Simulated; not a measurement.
One start relaxed at several levels (unnamed code in def2-TZVP with def2 ECPs; the program runs unrestricted): [TeCl2]+, multiplicity 2.

```xyz
3

Te    -0.0198    -0.0145     1.0331
Cl     1.1057     1.3266    -0.5144
Cl    -1.0860    -1.3121    -0.5187
```
Charge +1, spin multiplicity 2.

Bonds are judged by distance (1.2 times the sum of covalent radii, 1.32 for bridging hydrogen, 1.5 where pieces are held stiffly; atoms across a flat four-ring of two O, N, S or halogen bridges, and doubly bridged s-block atoms, are not joined).

The multiplicity alone is fixed; the levels may sit in different spatial states.

```tsv
level	first stationary point	lowering from it (kcal/mol)	final structure	point group	Cl–Te bonds (Å)	lowest mode (cm⁻¹)	rough cost (core-s, shared machine)
PBE	minimum	0.0	same bonds, bent, 102°	C2v	2.273	134	40
r2SCAN	minimum	0.0	same bonds, bent, 101°	C2v	2.255	142	60
B3LYP (VWN5)	minimum	0.0	same bonds, bent, 102°	C2v	2.270	139	60
PBE0	minimum	0.0	same bonds, bent, 101°	C2v	2.244	145	70
```

No other multiplicity that converged ends lower. At the end point <S²> = 0.75. Spin–orbit coupling is left out, which matters for heavy atoms.
